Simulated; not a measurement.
**Nudged elastic band run: AlFH4OSi**

Input:

```yaml
crystal:
  periodic: [false, false, false]
  atoms:
    - { symbol: O, position_ang: [0.082557, 1.179723, -1.813355] }
    - { symbol: Al, position_ang: [0.118763, 1.049142, -0.11224] }
    - { symbol: Si, position_ang: [-0.125779, -1.257578, 0.68129] }
    - { symbol: F, position_ang: [-0.09568, -1.248874, 2.320474] }
    - { symbol: H, position_ang: [0.161007, 1.979927, -2.335757] }
    - { symbol: H, position_ang: [0.298557, 2.350379, 0.786227] }
    - { symbol: H, position_ang: [-1.415181, -1.892253, 0.257874] }
    - { symbol: H, position_ang: [0.975746, -2.160476, 0.215478] }
basis:
  gaussian: { orbitals: def2-SVP }
hamiltonian:
  xc: pbe0
  dispersion: d4
neb:
  order_check: false
  images: 5
  f_tol: 0.03
  max_iterations: 60
  final_atoms:
    - { symbol: O, position_ang: [-0.09959756, 0.2407284, 0.05248118] }
    - { symbol: Al, position_ang: [0.22641531, 1.23193993, 1.37534388] }
    - { symbol: Si, position_ang: [-0.21602451, -0.93038544, -1.10535051] }
    - { symbol: F, position_ang: [1.31421846, 0.70363089, 2.51334438] }
    - { symbol: H, position_ang: [0.40702037, -0.44877549, -2.37463099] }
    - { symbol: H, position_ang: [-0.45939053, 2.62609731, 1.56515592] }
    - { symbol: H, position_ang: [-1.65373554, -1.24596662, -1.35887584] }
    - { symbol: H, position_ang: [0.48108401, -2.17727899, -0.66747702] }
  initial_path:
    images:
      - { positions_ang: [[0.082557, 1.179723, -1.813355], [0.118763, 1.049142, -0.11224], [-0.125779, -1.257578, 0.68129], [-0.09568, -1.248874, 2.320474], [0.161007, 1.979927, -2.335757], [0.298557, 2.350379, 0.786227], [-1.415181, -1.892253, 0.257874], [0.975746, -2.160476, 0.215478]] }
      - { positions_ang: [[-0.29676118, 1.34450641, -1.6550128], [0.08091591, 1.09995461, -0.13422788], [-0.09683503, -1.21325549, 0.62479423], [-0.22275561, -1.24925496, 2.2388249], [0.30159322, 1.69206705, -2.19118105], [0.50167697, 2.33224464, 0.67424817], [-1.30818954, -1.90947453, 0.1304766], [1.04034526, -2.09679773, 0.31206883]] }
      - { positions_ang: [[-0.67607935, 1.50928982, -1.49667059], [0.04306882, 1.15076722, -0.15621576], [-0.06789106, -1.16893298, 0.56829846], [-0.34983122, -1.24963592, 2.1571758], [0.44217944, 1.40420711, -2.04660509], [0.70479694, 2.31411028, 0.56226933], [-1.20119808, -1.92669606, 0.0030792], [1.10494451, -2.03311946, 0.40865965]] }
      - { positions_ang: [[-1.05539753, 1.67407323, -1.33832839], [0.00522173, 1.20157983, -0.17820364], [-0.03894709, -1.12461047, 0.51180269], [-0.47690683, -1.25001688, 2.0755267], [0.58276566, 1.11634716, -1.90202914], [0.9079169, 2.29597591, 0.4502905], [-1.09420662, -1.94391759, -0.1243182], [1.16954377, -1.96944119, 0.50525048]] }
      - { positions_ang: [[-0.73679754, 1.19629162, -0.8747252], [0.07895292, 1.21169986, 0.33964553], [-0.09797289, -1.05986879, -0.02724837], [0.12013493, -0.59880096, 2.22146592], [0.5241839, 0.59463961, -2.05956309], [0.45214776, 2.40601638, 0.8219123], [-1.28071626, -1.71126727, -0.53583741], [0.94005718, -2.03872046, 0.11434131]] }
      - { positions_ang: [[-0.41819755, 0.71851001, -0.41112201], [0.15268412, 1.2218199, 0.85749471], [-0.1569987, -0.99512712, -0.56629944], [0.7171767, 0.05241497, 2.36740515], [0.46560213, 0.07293206, -2.21709704], [-0.00362139, 2.51605684, 1.19353411], [-1.4672259, -1.47861695, -0.94735662], [0.7105706, -2.10799972, -0.27656785]] }
      - { positions_ang: [[-0.09959756, 0.2407284, 0.05248118], [0.22641531, 1.23193993, 1.37534388], [-0.21602451, -0.93038544, -1.10535051], [1.31421846, 0.70363089, 2.51334438], [0.40702037, -0.44877549, -2.37463099], [-0.45939053, 2.62609731, 1.56515592], [-1.65373554, -1.24596662, -1.35887584], [0.48108401, -2.17727899, -0.66747702]] }
```

Run as:

```bash
$ dft run input.yaml --threads 2 --pin off --max-ram 3072MiB --backend cpu --events-out ev --progress --plain --runs-dir out
```

Output, in part (warnings, iteration lines):

```
NEB end point (image 0): max|allowed force component| = 1.383e-2 eV/Å (the criterion of neb.relax_end_points is 1.000e-2)
NEB end point (image 6): max|allowed force component| = 4.768e-3 eV/Å (the criterion of neb.relax_end_points is 1.000e-2)
NEB iter   1: max|band force component| = 1.204e1 eV/Å  barrier→ = 10.0626 eV  barrier← = 11.8125 eV  Δτ_max = 0.2000 Å  (181 SCF iters)
NEB iter   2: max|band force component| = 8.850e0 eV/Å  barrier→ = 6.6355 eV  barrier← = 8.3854 eV  Δτ_max = 0.2000 Å  (161 SCF iters)
NEB iter   3: max|band force component| = 8.486e0 eV/Å  barrier→ = 3.3825 eV  barrier← = 5.1323 eV  Δτ_max = 0.1844 Å  (150 SCF iters)
NEB iter   4: max|band force component| = 4.560e0 eV/Å  barrier→ = 2.3962 eV  barrier← = 4.1460 eV  Δτ_max = 0.1978 Å  (142 SCF iters)
NEB iter   5: max|band force component| = 5.923e0 eV/Å  barrier→ = 2.8161 eV  barrier← = 4.5659 eV  Δτ_max = 0.1001 Å  (145 SCF iters)
NEB iter   6: max|band force component| = 1.803e0 eV/Å  barrier→ = 3.0585 eV  barrier← = 4.8084 eV  Δτ_max = 0.2000 Å  (139 SCF iters)
NEB iter   7: max|band force component| = 1.832e0 eV/Å  barrier→ = 3.4507 eV  barrier← = 5.2006 eV  Δτ_max = 0.2000 Å  (142 SCF iters)
NEB iter   8: max|band force component| = 3.070e0 eV/Å  barrier→ = 4.3590 eV  barrier← = 6.1089 eV  Δτ_max = 0.1018 Å  (151 SCF iters)
NEB iter   9: max|band force component| = 2.489e0 eV/Å  barrier→ = 4.0537 eV  barrier← = 5.8036 eV  Δτ_max = 0.1984 Å  (141 SCF iters)
NEB iter  10: max|band force component| = 4.315e0 eV/Å  barrier→ = 4.2275 eV  barrier← = 5.9774 eV  Δτ_max = 0.1015 Å  (149 SCF iters)
NEB iter  11: max|band force component| = 3.963e0 eV/Å  barrier→ = 3.8527 eV  barrier← = 5.6026 eV  Δτ_max = 0.2000 Å  (139 SCF iters)
NEB iter  12: max|band force component| = 2.310e0 eV/Å  barrier→ = 3.5341 eV  barrier← = 5.2840 eV  Δτ_max = 0.2000 Å  (153 SCF iters)
NEB iter  13: max|band force component| = 2.565e0 eV/Å  barrier→ = 3.0405 eV  barrier← = 4.7904 eV  Δτ_max = 0.1031 Å  (153 SCF iters)
NEB iter  14: max|band force component| = 2.466e0 eV/Å  barrier→ = 2.5532 eV  barrier← = 4.3031 eV  Δτ_max = 0.1010 Å  (143 SCF iters)
NEB iter  15: max|band force component| = 2.424e0 eV/Å  barrier→ = 2.2297 eV  barrier← = 3.9796 eV  Δτ_max = 0.2000 Å  (140 SCF iters)
NEB iter  16: max|band force component| = 1.969e0 eV/Å  barrier→ = 2.1079 eV  barrier← = 3.8578 eV  Δτ_max = 0.2000 Å  (150 SCF iters)
NEB iter  17: max|band force component| = 1.642e0 eV/Å  barrier→ = 2.4635 eV  barrier← = 4.2133 eV  Δτ_max = 0.1975 Å  (144 SCF iters)
NEB iter  18: max|band force component| = 1.568e0 eV/Å  barrier→ = 2.4223 eV  barrier← = 4.1722 eV  Δτ_max = 0.1948 Å  (141 SCF iters)
NEB iter  19: max|band force component| = 1.690e0 eV/Å  barrier→ = 2.1926 eV  barrier← = 3.9425 eV  Δτ_max = 0.1013 Å  (136 SCF iters)
NEB iter  20: max|band force component| = 1.467e0 eV/Å  barrier→ = 2.1218 eV  barrier← = 3.8716 eV  Δτ_max = 0.1022 Å  (137 SCF iters)
NEB iter  21: max|band force component| = 1.051e0 eV/Å  barrier→ = 1.9652 eV  barrier← = 3.7151 eV  Δτ_max = 0.1934 Å  (133 SCF iters)
NEB iter  22: max|band force component| = 1.453e0 eV/Å  barrier→ = 1.8083 eV  barrier← = 3.5581 eV  Δτ_max = 0.1000 Å  (134 SCF iters)
NEB iter  23: max|band force component| = 1.054e0 eV/Å  barrier→ = 1.7381 eV  barrier← = 3.4880 eV  Δτ_max = 0.2000 Å  (132 SCF iters)
NEB iter  24: max|band force component| = 9.375e-1 eV/Å  barrier→ = 1.5667 eV  barrier← = 3.3166 eV  Δτ_max = 0.2000 Å  (137 SCF iters)
NEB iter  25: max|band force component| = 1.177e0 eV/Å  barrier→ = 1.6310 eV  barrier← = 3.3808 eV  Δτ_max = 0.1986 Å  (138 SCF iters)
NEB iter  26: max|band force component| = 1.239e0 eV/Å  barrier→ = 1.7106 eV  barrier← = 3.4604 eV  Δτ_max = 0.2000 Å  (143 SCF iters)
NEB iter  27: max|band force component| = 1.164e0 eV/Å  barrier→ = 1.6816 eV  barrier← = 3.4314 eV  Δτ_max = 0.1979 Å  (135 SCF iters)
NEB iter  28: max|band force component| = 7.750e-1 eV/Å  barrier→ = 1.5385 eV  barrier← = 3.2884 eV  Δτ_max = 0.1976 Å  (133 SCF iters)
NEB iter  29: max|band force component| = 1.046e0 eV/Å  barrier→ = 1.4399 eV  barrier← = 3.1897 eV  Δτ_max = 0.1000 Å  (133 SCF iters)
NEB iter  30: max|band force component| = 1.076e0 eV/Å  barrier→ = 1.4357 eV  barrier← = 3.1856 eV  Δτ_max = 0.0503 Å  (132 SCF iters)
NEB iter  31: max|band force component| = 6.597e-1 eV/Å  barrier→ = 1.4417 eV  barrier← = 3.1915 eV  Δτ_max = 0.0504 Å  (129 SCF iters)
NEB iter  32: max|band force component| = 3.181e-1 eV/Å  barrier→ = 1.4581 eV  barrier← = 3.2080 eV  CI = image 3  Δτ_max = 0.0502 Å  (128 SCF iters)
NEB iter  33: max|band force component| = 2.044e-1 eV/Å  barrier→ = 1.4462 eV  barrier← = 3.1960 eV  CI = image 3  Δτ_max = 0.0499 Å  (132 SCF iters)
NEB iter  34: max|band force component| = 1.065e0 eV/Å  barrier→ = 1.4427 eV  barrier← = 3.1926 eV  CI = image 1  Δτ_max = 0.0501 Å  (125 SCF iters)
NEB iter  35: max|band force component| = 1.030e0 eV/Å  barrier→ = 1.4635 eV  barrier← = 3.2134 eV  CI = image 1  Δτ_max = 0.1006 Å  (131 SCF iters)
NEB iter  36: max|band force component| = 3.439e-1 eV/Å  barrier→ = 1.4784 eV  barrier← = 3.2282 eV  CI = image 3  Δτ_max = 0.1976 Å  (138 SCF iters)
NEB iter  37: max|band force component| = 9.524e-1 eV/Å  barrier→ = 1.5088 eV  barrier← = 3.2587 eV  CI = image 1  Δτ_max = 0.1016 Å  (139 SCF iters)
NEB iter  38: max|band force component| = 1.009e0 eV/Å  barrier→ = 1.5018 eV  barrier← = 3.2517 eV  CI = image 1  Δτ_max = 0.2000 Å  (136 SCF iters)
NEB iter  39: max|band force component| = 1.058e0 eV/Å  barrier→ = 1.5540 eV  barrier← = 3.3039 eV  CI = image 1  Δτ_max = 0.1958 Å  (141 SCF iters)
NEB iter  40: max|band force component| = 1.154e0 eV/Å  barrier→ = 1.8008 eV  barrier← = 3.5507 eV  CI = image 1  Δτ_max = 0.2000 Å  (132 SCF iters)
NEB iter  41: max|band force component| = 1.244e0 eV/Å  barrier→ = 2.2526 eV  barrier← = 4.0024 eV  CI = image 1  Δτ_max = 0.2000 Å  (139 SCF iters)
NEB iter  42: max|band force component| = 1.950e0 eV/Å  barrier→ = 2.6225 eV  barrier← = 4.3724 eV  CI = image 1  Δτ_max = 0.1003 Å  (140 SCF iters)
NEB iter  43: max|band force component| = 1.814e0 eV/Å  barrier→ = 2.5143 eV  barrier← = 4.2642 eV  CI = image 1  Δτ_max = 0.2000 Å  (138 SCF iters)
NEB iter  44: max|band force component| = 8.182e-1 eV/Å  barrier→ = 2.3194 eV  barrier← = 4.0693 eV  CI = image 1  Δτ_max = 0.2000 Å  (131 SCF iters)
NEB iter  45: max|band force component| = 7.127e-1 eV/Å  barrier→ = 2.2744 eV  barrier← = 4.0242 eV  CI = image 1  Δτ_max = 0.1009 Å  (139 SCF iters)
NEB iter  46: max|band force component| = 4.733e-1 eV/Å  barrier→ = 2.2297 eV  barrier← = 3.9795 eV  CI = image 1  Δτ_max = 0.1001 Å  (135 SCF iters)
NEB iter  47: max|band force component| = 3.855e-1 eV/Å  barrier→ = 2.2026 eV  barrier← = 3.9525 eV  CI = image 1  Δτ_max = 0.1004 Å  (135 SCF iters)
NEB iter  48: max|band force component| = 3.991e-1 eV/Å  barrier→ = 2.1834 eV  barrier← = 3.9332 eV  CI = image 1  Δτ_max = 0.0501 Å  (139 SCF iters)
NEB iter  49: max|band force component| = 4.772e-1 eV/Å  barrier→ = 2.1631 eV  barrier← = 3.9129 eV  CI = image 1  Δτ_max = 0.0500 Å  (132 SCF iters)
NEB iter  50: max|band force component| = 5.443e-1 eV/Å  barrier→ = 2.1459 eV  barrier← = 3.8958 eV  CI = image 1  Δτ_max = 0.1004 Å  (126 SCF iters)
NEB iter  51: max|band force component| = 5.928e-1 eV/Å  barrier→ = 2.0945 eV  barrier← = 3.8444 eV  CI = image 1  Δτ_max = 0.2000 Å  (130 SCF iters)
NEB iter  52: max|band force component| = 8.116e-1 eV/Å  barrier→ = 1.8959 eV  barrier← = 3.6458 eV  CI = image 1  Δτ_max = 0.1007 Å  (132 SCF iters)
NEB iter  53: max|band force component| = 7.164e-1 eV/Å  barrier→ = 1.7663 eV  barrier← = 3.5161 eV  CI = image 1  Δτ_max = 0.1006 Å  (137 SCF iters)
NEB iter  54: max|band force component| = 6.731e-1 eV/Å  barrier→ = 1.6257 eV  barrier← = 3.3756 eV  CI = image 1  Δτ_max = 0.1012 Å  (136 SCF iters)
NEB iter  55: max|band force component| = 4.960e-1 eV/Å  barrier→ = 1.5161 eV  barrier← = 3.2660 eV  CI = image 1  Δτ_max = 0.1994 Å  (134 SCF iters)
NEB iter  56: max|band force component| = 5.664e-1 eV/Å  barrier→ = 1.3746 eV  barrier← = 3.1245 eV  CI = image 1  Δτ_max = 0.1963 Å  (138 SCF iters)
NEB iter  57: max|band force component| = 8.604e-1 eV/Å  barrier→ = 1.3096 eV  barrier← = 3.0595 eV  CI = image 3  Δτ_max = 0.1974 Å  (136 SCF iters)
NEB iter  58: max|band force component| = 9.178e-1 eV/Å  barrier→ = 1.3675 eV  barrier← = 3.1174 eV  CI = image 3  Δτ_max = 0.1990 Å  (138 SCF iters)
NEB iter  59: max|band force component| = 1.119e0 eV/Å  barrier→ = 1.3836 eV  barrier← = 3.1335 eV  CI = image 3  Δτ_max = 0.1006 Å  (136 SCF iters)
NEB iter  60: max|band force component| = 1.179e0 eV/Å  barrier→ = 1.3930 eV  barrier← = 3.1428 eV  CI = image 3  Δτ_max = 0.2000 Å  (129 SCF iters)
Error: NEB band did not converge after 60 iterations: max|band force component| = 1.18e0 eV/Å (threshold 3.0e-2); raise `neb.max_iterations` in a new run, which can start from the last band evaluated (`neb.initial_path`, with `crystal.atoms` and `neb.final_atoms` set to its first and last images), …
```

It did not converge within its limit. The band didn't meet its force threshold, so its energies are provisional: the largest band force was still 1.18 eV/Å, and over the last iterations the top moved between 1.37 and 1.39 eV. Neighbouring images lie up to 3.4 Å apart, so the band is torn or far too coarse. The orbitals stay closed-shell, which can raise the energy where a bond breaks towards radicals; this wasn't checked here.

Final band (atoms are numbered from 1 in the order of the input):

| image | path coordinate (Å) | energy (eV) | O1–H5 (Å) | Al2–Si3 (Å) | Si3–F4 (Å) |
| --- | --- | --- | --- | --- | --- |
| 0 | 0.00 | 0.00 | 0.96 | 2.45 | 1.64 |
| 1 | 3.36 | 1.33 | 0.98 | 3.20 | 1.62 |
| 2 | 6.41 | 1.35 | 0.98 | 3.48 | 1.68 |
| 3 | 9.40 | 1.39 | 0.96 | 3.71 | 1.64 |
| 4 | 12.26 | -0.06 | 0.96 | 2.45 | 3.53 |
| 5 | 15.12 | -1.73 | 2.58 | 3.31 | 4.43 |
| 6 | 17.97 | -1.75 | 2.57 | 3.32 | 4.26 |

The run took 5.2 min on 2 threads of Intel(R) Xeon(R) 6975P-C (Granite Rapids) (shared host), peak memory 0.18 GiB.
